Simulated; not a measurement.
Species: Ir2+. Configuration: [Kr] 4d10 4f14 5s2 5p4 5d9 (not the ground configuration). All-electron calculation, scalar-relativistic Kohn-Sham, BLYP, spin-polarised, spherical densities, finite nucleus; open shells are filled with parallel spins first (spin-orbit coupling, left out, can overturn this in heavy ions); Fermi nuclear charge, rms radius 5.4032 fm. Program: a radial shooting solver on a logarithmic mesh with Libxc functionals.

Normalised radial functions P(r) = r R(r), r in bohr:

r,5d up,6s down
0.001855,0.0000,0.0416
0.002903,0.0001,0.0547
0.004543,0.0004,0.0673
0.007111,0.0014,0.0739
0.01122,0.0045,0.0635
0.01756,0.0141,0.0228
0.02749,0.0403,-0.0495
0.04302,0.1011,-0.1117
0.06733,0.2048,-0.0686
0.1054,0.2850,0.1005
0.165,0.1530,0.1384
0.2603,-0.2527,-0.1452
0.4073,-0.4005,-0.1609
0.6376,0.1413,0.2881
0.9979,0.7886,0.2063
1.562,0.8160,-0.4751
2.445,0.4151,-0.7191
3.826,0.1015,-0.3549
6.037,0.0077,-0.0513

5d up: eigenvalue -27.209 eV, 2 radial nodes at r = 0.200, 0.585 bohr, <r> = 1.55 bohr, 90 % of the charge inside 2.37 bohr. 6s down (empty): eigenvalue -21.956 eV, 5 radial nodes at r = 0.0206, 0.0824, 0.213, 0.484, 1.16 bohr, <r> = 2.54 bohr, 90 % of the charge inside 3.67 bohr.

The calculation behind this needed 0.33 s of wall time on one thread (processor not recorded).
